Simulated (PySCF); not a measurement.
Fill in the blanks.

Compound: [W(GeH3)(CO)5]-, C5H3GeO5W (charge -1 and singlet state).
Cartesian coordinates in Å at the PBE0-D3(BJ)/def2-SVP level; atoms count from 1:
```
atom  x, y, z in Å
W1     0.009   -0.005   -0.625
Ge2   -0.028   -0.006    2.071
H3     1.334    0.275    2.794
H4    -0.485   -1.337    2.762
H5    -0.971    1.045    2.749
C6     0.018   -0.003   -2.627
O7     0.022   -0.003   -3.788
C8     2.052   -0.004   -0.466
O9     3.197   -0.003   -0.334
C10   -2.035   -0.006   -0.482
O11   -3.182   -0.007   -0.359
C12    0.010    2.038   -0.469
O13    0.012    3.184   -0.339
C14    0.008   -2.049   -0.483
O15    0.006   -3.195   -0.360
```

| property | level | value |
| --- | --- | --- |
| rotational constants A, B, C | PBE0-D3(BJ)/def2-SVP | ? |
| HOMO energy | PBE0/def2-SVPD | -2.67 eV |
| LUMO energy | PBE0/def2-SVPD | 2.21 eV |
| lowest singlet excitation | TDDFT PBE0/def2-SVPD | 3.38 eV (367 nm, f = 0.000) |
| strongest line among the 15 lowest singlet transitions | TDDFT PBE0/def2-SVPD | ? |
| lowest triplet excitation (Tamm–Dancoff) | TDA PBE0/def2-SVPD | ? |
| static isotropic polarisability | PBE0/def2-SVPD | ? |
| 13C chemical shifts (computed TMS as zero) by class | GIAO B3LYP/pcSseg-1 (pcSseg-2 on Ge, def2-TZVP on W) | ? |
| 1H chemical shifts (computed TMS as zero) by class | GIAO B3LYP/pcSseg-1 (pcSseg-2 on Ge, def2-TZVP on W) | ? |

Electronic properties: PySCF, gas phase, density fitting. Atoms past krypton carry effective core potentials; spin–orbit coupling is left out. Atoms bound to Ge and W lack the heavy atom's spin–orbit term in their shielding, so their NMR values are less reliable. No diffuse functions stand in pcSseg-1 (pcSseg-2 on Ge, def2-TZVP on W), which bears on an anion's orbital energies.

Problem. The rotational constants A, B, C?

Solution. 0.590, 0.439, 0.439 GHz.

Problem. The 13C chemical shifts (computed TMS as zero) by class?

Solution. 231.2 (C6), 228.3 (C8/C10/C12/C14) ppm.

Problem. Give the strongest line among the 15 lowest singlet transitions.

Solution. S4 at 3.64 eV (341 nm, f = 0.008).

Problem. Give the 1H chemical shifts (computed TMS as zero) by class.

Solution. 2.92 (H3/H4/H5) ppm.

Problem. What is the static isotropic polarisability?

Solution. 178.8 au.

Problem. What is the lowest triplet excitation (Tamm–Dancoff)?

Solution. 3.22 eV.

The vertical singlet–triplet gap S1 − T1 is 0.16 eV (TDDFT singlet less Tamm–Dancoff triplet). No computed singlet falls in the visible range (750 to 380 nm, 1.65 to 3.26 eV); S1 lies 0.12 eV above its blue end. With B = h/(8π²I), that is 505.379 GHz u Å² over I, the principal moments of inertia are 857.3, 1150.8 and 1152.1 u Å² (most abundant isotopes). The rotational constants are those of a nearly prolate symmetric top. The principal polarisabilities are 171.9, 172.0 and 192.6 au; their mean is the isotropic value. The polarisability is 26.50 Å³ as a volume (1 au = 0.148185 Å³).

For the NMR shielding job (B3LYP/pcSseg-1 (pcSseg-2 on Ge, def2-TZVP on W)), time: 90 s; peak memory 1.5 GiB. Hardware: one thread, Arm Neoverse V1 (aarch64), no GPU, on a shared host.
